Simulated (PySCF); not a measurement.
Someone meant to run PySCF with CCSD/def2-SVP on triplet methylene (CH$_{2}$), triplet, at a GFN2-xTB geometry.

PySCF was given this input:
```python
from pyscf import gto, scf, cc

mol = gto.Mole()
mol.atom = '''
C 
H  1 1.061981
H  1 1.061981 2 135.011245
'''
mol.basis = 'def2-svp'
mol.charge = 0
mol.spin = 2
mol.verbose = 4
mol.build()

mf = scf.UHF(mol)
mf.kernel()

mycc = cc.CCSD(mf)
mycc.max_cycle = 3
mycc.kernel()
print('E(CCSD) = %.10f' % mycc.e_tot)
mf.analyze()
```

The end of what the program printed (the population analysis of the UHF reference, which follows the CCSD step):

```
spin_pop of  1 H 2s        0.00050
spin_pop of  1 H 2px      -0.00031
spin_pop of  1 H 2py       0.00044
spin_pop of  1 H 2pz       0.00014
spin_pop of  2 H 1s       -0.06969
spin_pop of  2 H 2s        0.00050
spin_pop of  2 H 2px       0.00037
spin_pop of  2 H 2py       0.00044
spin_pop of  2 H 2pz      -0.00054
 ** Mulliken Spin Density (per atom)  **
spin density of  0 C =      2.13783
spin density of  1 H =     -0.06892
spin density of  2 H =     -0.06892
 ** Mulliken pop alpha/beta on meta-lowdin orthogonal AOs **
 ** Mulliken pop       alpha | beta **
pop of  0 C 1s        0.99998 | 0.99999
pop of  0 C 2s        0.70340 | 0.47203
pop of  0 C 3s        0.00373 | 0.00199
pop of  0 C 2px       0.62788 | 0.45367
pop of  0 C 2py       0.99250 | 0.00000
pop of  0 C 2pz       0.83958 | 0.10705
pop of  0 C 3px       0.00357 | 0.00388
pop of  0 C 3py       0.00662 | 0.00000
pop of  0 C 3pz       0.00275 | 0.00153
pop of  0 C 3dxy      0.00000 | 0.00000
pop of  0 C 3dyz      0.00000 | 0.00000
pop of  0 C 3dz^2     0.00044 | 0.00060
pop of  0 C 3dxz      0.00077 | 0.00143
pop of  0 C 3dx2-y2    0.00061 | 0.00183
pop of  1 H 1s        0.40154 | 0.47123
pop of  1 H 2s        0.00594 | 0.00544
pop of  1 H 2px       0.00098 | 0.00129
pop of  1 H 2py       0.00044 | 0.00000
pop of  1 H 2pz       0.00019 | 0.00005
pop of  2 H 1s        0.40154 | 0.47123
pop of  2 H 2s        0.00594 | 0.00544
pop of  2 H 2px       0.00085 | 0.00048
pop of  2 H 2py       0.00044 | 0.00000
pop of  2 H 2pz       0.00031 | 0.00085
In total             5.00000 | 3.00000
 ** Mulliken atomic charges   ( Nelec_alpha | Nelec_beta ) **
charge of  0C =     -0.22582  (     4.18182      2.04399 )
charge of  1H =      0.11291  (     0.40909      0.47800 )
charge of  2H =      0.11291  (     0.40909      0.47800 )
Dipole moment(X, Y, Z, Debye):  0.21148, -0.00000,  0.51069
```

Find the mistake and give the fix.

mycc.max_cycle is too small. The CCSD step doesn't converge in 3 cycles, and the log says so further up: `UCCSD not converged`. Mend: leave the default.
```diff
 mycc = cc.CCSD(mf)
-mycc.max_cycle = 3
 mycc.kernel()
```
The mended run converges to -39.00729 Eh.
